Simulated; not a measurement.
# Nudged elastic band run: H$_{6}$O$_{2}$Sn

The input (input.yaml):

```yaml
crystal:
  periodic: [false, false, false]
  atoms:
    - { symbol: Sn, position_ang: [-0.074708, -0.404001, -0.061745] }
    - { symbol: H, position_ang: [-0.301246, -1.027007, 1.500744] }
    - { symbol: H, position_ang: [1.542752, -0.324491, -0.576592] }
    - { symbol: O, position_ang: [-0.816618, 1.44392, -0.145256] }
    - { symbol: H, position_ang: [-1.627158, 1.571002, -0.61249] }
    - { symbol: H, position_ang: [-1.017675, -1.283257, -1.197297] }
    - { symbol: O, position_ang: [1.073335, 1.839049, 1.762401] }
    - { symbol: H, position_ang: [1.817321, 2.32577, 1.44218] }
    - { symbol: H, position_ang: [0.326898, 2.153317, 1.260854] }
basis:
  gaussian: { orbitals: def2-SVP }
hamiltonian:
  xc: hf
neb:
  order_check: false
  images: 5
  f_tol: 0.03
  max_iterations: 60
  final_atoms:
    - { symbol: Sn, position_ang: [0.41171793, 0.2124589, -0.87120561] }
    - { symbol: H, position_ang: [-0.56714916, 0.83595576, 3.96425963] }
    - { symbol: H, position_ang: [1.69626855, 0.33484812, -1.97404319] }
    - { symbol: O, position_ang: [-0.87197211, 1.57899677, -1.4443132] }
    - { symbol: H, position_ang: [-1.65518979, 1.7120758, -0.93251145] }
    - { symbol: H, position_ang: [-0.33365403, -1.30245732, -0.69827694] }
    - { symbol: O, position_ang: [0.99833825, 0.68512047, 0.94334234] }
    - { symbol: H, position_ang: [1.45820578, 1.50025886, 1.07311947] }
    - { symbol: H, position_ang: [-0.21366441, 0.73704463, 3.31242793] }
  initial_path:
    images:
      - { positions_ang: [[-0.074708, -0.404001, -0.061745], [-0.301246, -1.027007, 1.500744], [1.542752, -0.324491, -0.576592], [-0.816618, 1.44392, -0.145256], [-1.627158, 1.571002, -0.61249], [-1.017675, -1.283257, -1.197297], [1.073335, 1.839049, 1.762401], [1.817321, 2.32577, 1.44218], [0.326898, 2.153317, 1.260854]] }
      - { positions_ang: [[-0.05106959, -0.25047748, -0.07101162], [-0.22693774, -0.75435127, 1.66121891], [1.58054305, -0.18879722, -0.5880642], [-0.83220976, 1.54663349, -0.28402227], [-1.69079048, 1.57376373, -0.68913068], [-0.95741216, -1.27340525, -1.08886991], [1.0041585, 1.85766997, 1.47370655], [1.75500814, 2.09210091, 1.46095964], [0.34161104, 1.69116513, 1.49801258]] }
      - { positions_ang: [[-0.02743119, -0.09695397, -0.08027824], [-0.15262949, -0.48169554, 1.82169381], [1.61833409, -0.05310345, -0.59953641], [-0.84780151, 1.64934699, -0.42278855], [-1.75442296, 1.57652546, -0.76577135], [-0.89714931, -1.2635535, -0.98044282], [0.93498201, 1.87629094, 1.1850121], [1.69269528, 1.85843181, 1.47973929], [0.35632408, 1.22901326, 1.73517117]] }
      - { positions_ang: [[-0.00379278, 0.05656955, -0.08954487], [-0.07832123, -0.20903981, 1.98216872], [1.65612514, 0.08259033, -0.61100861], [-0.86339327, 1.75206048, -0.56155482], [-1.81805544, 1.57928719, -0.84241203], [-0.83688647, -1.25370176, -0.87201573], [0.86580551, 1.89491191, 0.89631765], [1.63038242, 1.62476272, 1.49851893], [0.37103712, 0.76686139, 1.97232975]] }
      - { positions_ang: [[0.13471079, 0.10853267, -0.35009845], [-0.24126388, 0.13929204, 2.64286569], [1.66950627, 0.16667626, -1.06535347], [-0.86625288, 1.69437258, -0.85580761], [-1.76376689, 1.62355006, -0.87244517], [-0.66914232, -1.26995361, -0.8141028], [0.90998309, 1.49164809, 0.91199255], [1.5729902, 1.58326143, 1.35671911], [0.17613661, 0.75692247, 2.41902915]] }
      - { positions_ang: [[0.27321436, 0.16049579, -0.61065203], [-0.40420652, 0.4876239, 3.30356266], [1.68288741, 0.25076219, -1.51969833], [-0.8691125, 1.63668467, -1.1500604], [-1.70947834, 1.66781293, -0.90247831], [-0.50139818, -1.28620546, -0.75618987], [0.95416067, 1.08838428, 0.92766744], [1.51559799, 1.54176014, 1.21491929], [-0.0187639, 0.74698355, 2.86572854]] }
      - { positions_ang: [[0.41171793, 0.2124589, -0.87120561], [-0.56714916, 0.83595576, 3.96425963], [1.69626855, 0.33484812, -1.97404319], [-0.87197211, 1.57899677, -1.4443132], [-1.65518979, 1.7120758, -0.93251145], [-0.33365403, -1.30245732, -0.69827694], [0.99833825, 0.68512047, 0.94334234], [1.45820578, 1.50025886, 1.07311947], [-0.21366441, 0.73704463, 3.31242793]] }
```

Run as:

```bash
$ dft run input.yaml --threads 2 --pin off --max-ram 3072MiB --backend cpu --events-out ev --progress --plain --runs-dir out
```

Output, in part (warnings, iteration lines, the closing report on the highest movable image, with atoms numbered from 0):

```
NEB end point (image 0): max|allowed force component| = 5.836e-3 eV/Å (the criterion of neb.relax_end_points is 1.000e-2)
NEB end point (image 6): max|allowed force component| = 1.233e-2 eV/Å (the criterion of neb.relax_end_points is 1.000e-2)
NEB iter   1: max|band force component| = 4.078e1 eV/Å  barrier→ = 6.6234 eV  barrier← = 6.1536 eV  Δτ_max = 0.2000 Å  (225 SCF iters)
NEB iter   2: max|band force component| = 7.306e0 eV/Å  barrier→ = 3.7359 eV  barrier← = 3.2661 eV  Δτ_max = 0.2000 Å  (160 SCF iters)
NEB iter   3: max|band force component| = 3.069e0 eV/Å  barrier→ = 2.8363 eV  barrier← = 2.3665 eV  Δτ_max = 0.2000 Å  (163 SCF iters)
NEB iter   4: max|band force component| = 1.555e0 eV/Å  barrier→ = 2.3166 eV  barrier← = 1.8468 eV  Δτ_max = 0.2000 Å  (162 SCF iters)
NEB iter   5: max|band force component| = 2.019e0 eV/Å  barrier→ = 2.0671 eV  barrier← = 1.5973 eV  Δτ_max = 0.1004 Å  (158 SCF iters)
NEB iter   6: max|band force component| = 4.000e0 eV/Å  barrier→ = 1.9491 eV  barrier← = 1.4793 eV  Δτ_max = 0.0512 Å  (148 SCF iters)
NEB iter   7: max|band force component| = 3.791e0 eV/Å  barrier→ = 1.8817 eV  barrier← = 1.4119 eV  Δτ_max = 0.0501 Å  (151 SCF iters)
NEB iter   8: max|band force component| = 3.102e0 eV/Å  barrier→ = 1.8091 eV  barrier← = 1.3393 eV  Δτ_max = 0.1025 Å  (130 SCF iters)
NEB iter   9: max|band force component| = 1.422e0 eV/Å  barrier→ = 1.6043 eV  barrier← = 1.1345 eV  Δτ_max = 0.2000 Å  (136 SCF iters)
NEB iter  10: max|band force component| = 5.393e-1 eV/Å  barrier→ = 1.2811 eV  barrier← = 0.8113 eV  Δτ_max = 0.2000 Å  (144 SCF iters)
NEB iter  11: max|band force component| = 1.140e0 eV/Å  barrier→ = 1.1116 eV  barrier← = 0.6417 eV  CI = image 2  Δτ_max = 0.2000 Å  (139 SCF iters)
NEB iter  12: max|band force component| = 2.867e0 eV/Å  barrier→ = 1.7992 eV  barrier← = 1.3294 eV  CI = image 2  Δτ_max = 0.1007 Å  (149 SCF iters)
NEB iter  13: max|band force component| = 3.052e0 eV/Å  barrier→ = 1.6528 eV  barrier← = 1.1830 eV  CI = image 2  Δτ_max = 0.1938 Å  (140 SCF iters)
NEB iter  14: max|band force component| = 2.994e0 eV/Å  barrier→ = 1.6425 eV  barrier← = 1.1727 eV  CI = image 2  Δτ_max = 0.1994 Å  (136 SCF iters)
NEB iter  15: max|band force component| = 3.531e0 eV/Å  barrier→ = 2.0067 eV  barrier← = 1.5369 eV  CI = image 2  Δτ_max = 0.2000 Å  (134 SCF iters)
NEB iter  16: max|band force component| = 2.383e0 eV/Å  barrier→ = 2.4583 eV  barrier← = 1.9885 eV  CI = image 2  Δτ_max = 0.2000 Å  (130 SCF iters)
NEB iter  17: max|band force component| = 2.489e0 eV/Å  barrier→ = 2.4250 eV  barrier← = 1.9552 eV  CI = image 2  Δτ_max = 0.2000 Å  (128 SCF iters)
NEB iter  18: max|band force component| = 1.032e0 eV/Å  barrier→ = 2.5846 eV  barrier← = 2.1148 eV  CI = image 2  Δτ_max = 0.1950 Å  (139 SCF iters)
NEB iter  19: max|band force component| = 1.395e0 eV/Å  barrier→ = 2.4697 eV  barrier← = 1.9999 eV  CI = image 2  Δτ_max = 0.1000 Å  (136 SCF iters)
NEB iter  20: max|band force component| = 1.421e0 eV/Å  barrier→ = 2.6261 eV  barrier← = 2.1563 eV  CI = image 2  Δτ_max = 0.1299 Å  (133 SCF iters)
NEB iter  21: max|band force component| = 7.396e-1 eV/Å  barrier→ = 2.4110 eV  barrier← = 1.9412 eV  CI = image 2  Δτ_max = 0.0992 Å  (129 SCF iters)
NEB iter  22: max|band force component| = 8.448e-1 eV/Å  barrier→ = 2.3736 eV  barrier← = 1.9038 eV  CI = image 2  Δτ_max = 0.0503 Å  (133 SCF iters)
NEB iter  23: max|band force component| = 4.044e-1 eV/Å  barrier→ = 2.3751 eV  barrier← = 1.9053 eV  CI = image 2  Δτ_max = 0.0915 Å  (131 SCF iters)
NEB iter  24: max|band force component| = 4.176e-1 eV/Å  barrier→ = 2.3452 eV  barrier← = 1.8754 eV  CI = image 2  Δτ_max = 0.0839 Å  (150 SCF iters)
NEB iter  25: max|band force component| = 4.426e-1 eV/Å  barrier→ = 2.3130 eV  barrier← = 1.8432 eV  CI = image 2  Δτ_max = 0.1007 Å  (155 SCF iters)
NEB iter  26: max|band force component| = 2.460e-1 eV/Å  barrier→ = 2.3161 eV  barrier← = 1.8463 eV  CI = image 2  Δτ_max = 0.1165 Å  (149 SCF iters)
NEB iter  27: max|band force component| = 4.349e-1 eV/Å  barrier→ = 2.3085 eV  barrier← = 1.8387 eV  CI = image 2  Δτ_max = 0.0583 Å  (151 SCF iters)
NEB iter  28: max|band force component| = 2.546e-1 eV/Å  barrier→ = 2.3058 eV  barrier← = 1.8360 eV  CI = image 2  Δτ_max = 0.0305 Å  (147 SCF iters)
NEB iter  29: max|band force component| = 1.760e-1 eV/Å  barrier→ = 2.3038 eV  barrier← = 1.8340 eV  CI = image 2  Δτ_max = 0.0366 Å  (152 SCF iters)
NEB iter  30: max|band force component| = 1.939e-1 eV/Å  barrier→ = 2.3019 eV  barrier← = 1.8321 eV  CI = image 2  Δτ_max = 0.0335 Å  (150 SCF iters)
NEB iter  31: max|band force component| = 8.775e-2 eV/Å  barrier→ = 2.3004 eV  barrier← = 1.8306 eV  CI = image 2  Δτ_max = 0.0373 Å  (148 SCF iters)
NEB iter  32: max|band force component| = 1.764e-1 eV/Å  barrier→ = 2.3000 eV  barrier← = 1.8302 eV  CI = image 2  Δτ_max = 0.0332 Å  (148 SCF iters)
NEB iter  33: max|band force component| = 1.245e-1 eV/Å  barrier→ = 2.2996 eV  barrier← = 1.8298 eV  CI = image 2  Δτ_max = 0.0211 Å  (149 SCF iters)
NEB iter  34: max|band force component| = 7.664e-2 eV/Å  barrier→ = 2.3008 eV  barrier← = 1.8309 eV  CI = image 2  Δτ_max = 0.1135 Å  (150 SCF iters)
NEB iter  35: max|band force component| = 2.364e-1 eV/Å  barrier→ = 2.3001 eV  barrier← = 1.8303 eV  CI = image 2  Δτ_max = 0.0589 Å  (156 SCF iters)
NEB iter  36: max|band force component| = 1.480e-1 eV/Å  barrier→ = 2.2995 eV  barrier← = 1.8297 eV  CI = image 2  Δτ_max = 0.1163 Å  (144 SCF iters)
NEB iter  37: max|band force component| = 1.773e-1 eV/Å  barrier→ = 2.3014 eV  barrier← = 1.8315 eV  CI = image 2  Δτ_max = 0.0426 Å  (155 SCF iters)
NEB iter  38: max|band force component| = 1.897e-1 eV/Å  barrier→ = 2.3006 eV  barrier← = 1.8308 eV  CI = image 2  Δτ_max = 0.0587 Å  (150 SCF iters)
NEB iter  39: max|band force component| = 3.000e-1 eV/Å  barrier→ = 2.3077 eV  barrier← = 1.8379 eV  CI = image 2  Δτ_max = 0.0291 Å  (145 SCF iters)
NEB iter  40: max|band force component| = 1.161e-1 eV/Å  barrier→ = 2.3017 eV  barrier← = 1.8318 eV  CI = image 2  Δτ_max = 0.0393 Å  (148 SCF iters)
NEB iter  41: max|band force component| = 1.238e-1 eV/Å  barrier→ = 2.2994 eV  barrier← = 1.8296 eV  CI = image 2  Δτ_max = 0.0424 Å  (149 SCF iters)
NEB iter  42: max|band force component| = 2.248e-1 eV/Å  barrier→ = 2.2989 eV  barrier← = 1.8291 eV  CI = image 2  Δτ_max = 0.0211 Å  (151 SCF iters)
NEB iter  43: max|band force component| = 2.567e-1 eV/Å  barrier→ = 2.2972 eV  barrier← = 1.8274 eV  CI = image 2  Δτ_max = 0.0422 Å  (143 SCF iters)
NEB iter  44: max|band force component| = 3.243e-1 eV/Å  barrier→ = 2.2942 eV  barrier← = 1.8244 eV  CI = image 2  Δτ_max = 0.0376 Å  (146 SCF iters)
NEB iter  45: max|band force component| = 4.287e-1 eV/Å  barrier→ = 2.2879 eV  barrier← = 1.8181 eV  CI = image 2  Δτ_max = 0.0730 Å  (148 SCF iters)
NEB iter  46: max|band force component| = 6.103e-1 eV/Å  barrier→ = 2.2929 eV  barrier← = 1.8231 eV  CI = image 2  Δτ_max = 0.0856 Å  (164 SCF iters)
NEB iter  47: max|band force component| = 7.259e-1 eV/Å  barrier→ = 2.2840 eV  barrier← = 1.8142 eV  CI = image 2  Δτ_max = 0.1619 Å  (164 SCF iters)
NEB iter  48: max|band force component| = 8.861e-1 eV/Å  barrier→ = 2.2981 eV  barrier← = 1.8283 eV  CI = image 2  Δτ_max = 0.1995 Å  (169 SCF iters)
NEB iter  49: max|band force component| = 1.042e0 eV/Å  barrier→ = 2.3767 eV  barrier← = 1.9069 eV  CI = image 2  Δτ_max = 0.1400 Å  (161 SCF iters)
NEB iter  50: max|band force component| = 6.751e-1 eV/Å  barrier→ = 2.3753 eV  barrier← = 1.9055 eV  CI = image 2  Δτ_max = 0.0546 Å  (158 SCF iters)
NEB iter  51: max|band force component| = 4.895e-1 eV/Å  barrier→ = 2.3713 eV  barrier← = 1.9015 eV  CI = image 2  Δτ_max = 0.1768 Å  (160 SCF iters)
NEB iter  52: max|band force component| = 4.353e-1 eV/Å  barrier→ = 2.3593 eV  barrier← = 1.8895 eV  CI = image 2  Δτ_max = 0.2000 Å  (165 SCF iters)
NEB iter  53: max|band force component| = 9.109e-1 eV/Å  barrier→ = 2.3563 eV  barrier← = 1.8865 eV  CI = image 2  Δτ_max = 0.0993 Å  (167 SCF iters)
NEB iter  54: max|band force component| = 1.701e-1 eV/Å  barrier→ = 2.3550 eV  barrier← = 1.8852 eV  CI = image 2  Δτ_max = 0.1961 Å  (166 SCF iters)
NEB iter  55: max|band force component| = 1.885e-1 eV/Å  barrier→ = 2.3541 eV  barrier← = 1.8843 eV  CI = image 2  Δτ_max = 0.0880 Å  (165 SCF iters)
NEB iter  56: max|band force component| = 5.577e-1 eV/Å  barrier→ = 2.3537 eV  barrier← = 1.8839 eV  CI = image 2  Δτ_max = 0.0439 Å  (163 SCF iters)
NEB iter  57: max|band force component| = 7.289e-2 eV/Å  barrier→ = 2.3535 eV  barrier← = 1.8837 eV  CI = image 2  Δτ_max = 0.0243 Å  (153 SCF iters)
NEB iter  58: max|band force component| = 4.948e-2 eV/Å  barrier→ = 2.3534 eV  barrier← = 1.8836 eV  CI = image 2  Δτ_max = 0.0389 Å  (156 SCF iters)
NEB iter  59: max|band force component| = 1.030e-1 eV/Å  barrier→ = 2.3533 eV  barrier← = 1.8835 eV  CI = image 2  Δτ_max = 0.0191 Å  (156 SCF iters)
NEB iter  60: max|band force component| = 1.667e-2 eV/Å  barrier→ = 2.3532 eV  barrier← = 1.8834 eV  CI = image 2  Δτ_max = 0.0000 Å  (390 SCF iters)
Total energy: -9968.64641455 eV, -366.3409987436 hartree
Atom 0 at     0.071867     0.175838    -0.116753 Å, force     0.007486    -0.006906    -0.002842 eV/Å
Atom 1 at     0.861061    -0.583330     1.732420 Å, force    -0.004678    -0.006658     0.000277 eV/Å
Atom 2 at     1.370252    -0.446850    -0.997374 Å, force     0.001097     0.000370    -0.001787 eV/Å
Atom 3 at    -0.565615     1.660692    -1.258699 Å, force    -0.003933    -0.001195     0.007593 eV/Å
Atom 4 at    -1.481843     1.886946    -1.236070 Å, force     0.000894     0.003014    -0.003099 eV/Å
Atom 5 at    -1.352639    -0.688370     0.223400 Å, force    -0.001437    -0.000323     0.000392 eV/Å
Atom 6 at     0.741140     1.504228     1.388465 Å, force    -0.005982    -0.009124     0.014277 eV/Å
Atom 7 at     0.390056     2.318212     1.727488 Å, force     0.003681     0.004192    -0.004453 eV/Å
Atom 8 at     0.888622     0.466935     1.909922 Å, force     0.002871     0.016630    -0.010357 eV/Å
Dipole moment:    -0.391058     0.091083     0.213253 e Å
```

The run converged. Neighbouring images differ by up to 2.2 eV, so the band resolves the path poorly. A vibrational analysis at the climbing image gives one clearly imaginary mode, 1814i cm⁻¹: a first-order saddle point. The orbitals stay closed-shell, which can raise the energy where a bond breaks towards radicals; this wasn't checked here.

Final band (atoms are numbered from 1 in the order of the input):

```csv
image,path coordinate (Å),energy (kJ/mol),Sn1–H2 (Å),O7–H9 (Å),Sn1–O7 (Å)
0,0.00,0.0,1.70,0.95,3.11
1,2.21,10.7,1.70,0.94,2.90
2,4.42,227.0,2.15,1.17,2.12
3,6.14,50.5,3.33,2.42,1.97
4,7.86,45.6,4.63,2.66,1.96
5,9.58,45.2,5.07,2.64,1.96
6,11.31,45.3,4.97,2.66,1.96
```

Run time: 13 min on 2 threads of Intel(R) Xeon(R) Platinum 8259CL CPU @ 2.50GHz (Skylake/Cascade Lake) (shared host), peak memory 0.19 GiB.
